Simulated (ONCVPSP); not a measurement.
Building the ONCV potential for lutetium (PBE, scalar-relativistic).

The input file (ONCVPSP 4.0.1):

```
# ATOM AND REFERENCE CONFIGURATION
# atsym  z   nc   nv     iexc    psfile
  Lu 71.00    9    5        4      upf
#
#   n    l    f
    1    0    2.00
    2    0    2.00
    2    1    6.00
    3    0    2.00
    3    1    6.00
    3    2   10.00
    4    0    2.00
    4    1    6.00
    4    2   10.00
    4    3   14.00
    5    0    2.00
    5    1    6.00
    5    2    1.00
    6    0    1.00
#
# PSEUDOPOTENTIAL AND OPTIMIZATION
# lmax
    3
#
#   l,   rc,      ep,       ncon, nbas, qcut
    0    1.50    0.00    4    7    9.50
    1    2.20    0.00    3    7    7.10
    2    2.05    0.00    4    8    4.30
    3    1.20    0.00    4    8   13.00
#
# LOCAL POTENTIAL
# lloc, lpopt,  rc(5),   dvloc0
    3    5    1.20    0.00
#
# VANDERBILT-KLEINMAN-BYLANDER PROJECTORs
# l, nproj, debl
    0    2    3.10
    1    2    1.90
    2    2    2.10
    3    0    2.30
#
# MODEL CORE CHARGE
# icmod, fcfact, rcfact
    3    3.00    1.60
#
# LOG DERIVATIVE ANALYSIS
# epsh1, epsh2, depsh
   -4.00    5.00    0.02
#
# OUTPUT GRID
# rlmax, drl
    6.00    0.01
#
# TEST CONFIGURATIONS
# ncnf
    4
# nvcnf
#   n    l    f
    5
    4    3   14.00
    5    0    2.00
    5    1    6.00
    5    2    1.00
    6    0    2.00
#
    5
    4    3   14.00
    5    0    2.00
    5    1    6.00
    5    2    1.00
    6    0    0.00
#
    5
    4    3   14.00
    5    0    2.00
    5    1    6.00
    5    2    0.00
    6    0    0.00
#
    5
    4    3   14.00
    5    0    1.00
    5    1    6.00
    5    2    1.00
    6    0    2.00
#
```

Command:

```bash
oncvpsp.x < Lu.dat > Lu.out
```

Output (shortened: citation, most of the input echo, consistency checks and plot data are left out):

```
ONCVPSP  (Optimized Norm-Conservinng Vanderbilt PSeudopotential)
scalar-relativistic version 4.0.1

#   n    l    f        energy (Ha)
    1    0    2.00    -2.3245164E+03
    2    0    2.00    -3.9588901E+02
    2    1    6.00    -3.4827421E+02
    3    0    2.00    -8.9908190E+01
    3    1    6.00    -7.5622179E+01
    3    2   10.00    -5.8484173E+01
    4    0    2.00    -1.8095944E+01
    4    1    6.00    -1.3409365E+01
    4    2   10.00    -7.2992650E+00
    4    3   14.00    -6.0010037E-01
    5    0    2.00    -2.4906152E+00
    5    1    6.00    -1.4103148E+00
    5    2    1.00    -2.8920603E-01
    6    0    1.00    -3.7522948E-01

Reference configufation results
  iterations    37
  all-electron total energy (Ha)   -1.45630736D+04

Begin loop to  construct optimized pseudo wave functions
and semi-local pseudopoentials for all angular momenta

Calculating optimized projector #   1

 for l=   0

    Fraction of norm inside rc  0.814014
    Optimizing pswf for qcut=   9.49 a_B^-1,  ecut=  45.06 Ha
    Residual kinetic energy error=  1.90D-07 Ha
 ERROR pspot:  first pseudo wave function has node,          program will stop
 ERROR pspot: try changing psp parameters for this l
```

The run stopped because the optimised pseudo-wave of the first projector has a node, so the radial equation cannot be inverted for a potential.

The run took about 0.28 s on one core of a shared server CPU.
